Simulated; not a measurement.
Reactions of AlH₅OSi₂ (`[SiH3][SiH]1[O][AlH]1`).

Gas-phase electronic energies from the program, PBE0-D4/def2-TZVP geometries. CBS: MP2 limit from def2 TZ/QZ plus the TZ coupled-cluster correction, frozen cores. This one scheme is used for every species. def2 core potentials past Kr. For Hf, Se outer-core shells are correlated without core-valence functions, which leaves a few kJ/mol of doubt a bond. Scalar relativity is left out up to krypton. Each species was taken in one conformer, which may not be the lowest.

**Question.** Order these by ΔE at CCSD(T)/CBS, lowest first. (Best estimate.)
A. `[SiH3][SiH]1[O][AlH]1` + `O[Si]F` → `F[Si]O[SiH3]` + `[O]1[AlH][SiH2]1`
B. `[SiH3][SiH]1[O][AlH]1` + `CCS` → `CCS[SiH3]` + `[O]1[AlH][SiH2]1`
C. `[SiH3][SiH]1[O][AlH]1` + `C[O][Hf]([NH2])([OH])[OH]` → `C[O][Hf]([NH2])([OH])[O][SiH3]` + `[O]1[AlH][SiH2]1`
D. `[SiH3][SiH]1[O][AlH]1` + `NB[SeH]` → `[SiH3]NB[SeH]` + `[O]1[AlH][SiH2]1`

**Answer.** C (-113.4 kJ/mol), A (-92.2 kJ/mol), B (-49.9 kJ/mol), D (-38.2 kJ/mol).

Largest T1 diagnostic: 0.016, for `[SiH3][SiH]1[O][AlH]1`.

Wall times of runs on species here: PBE0-D4/def2-TZVP vibrational analysis (9 runs), 25 s to 6.6 min each. They ran on 2 to 4 threads of various AMD EPYC, Arm Neoverse and Intel Xeon processors (where recorded), plus one NVIDIA H100 GPU for 2 of the runs. Some shared hosts and GPUs; development build.
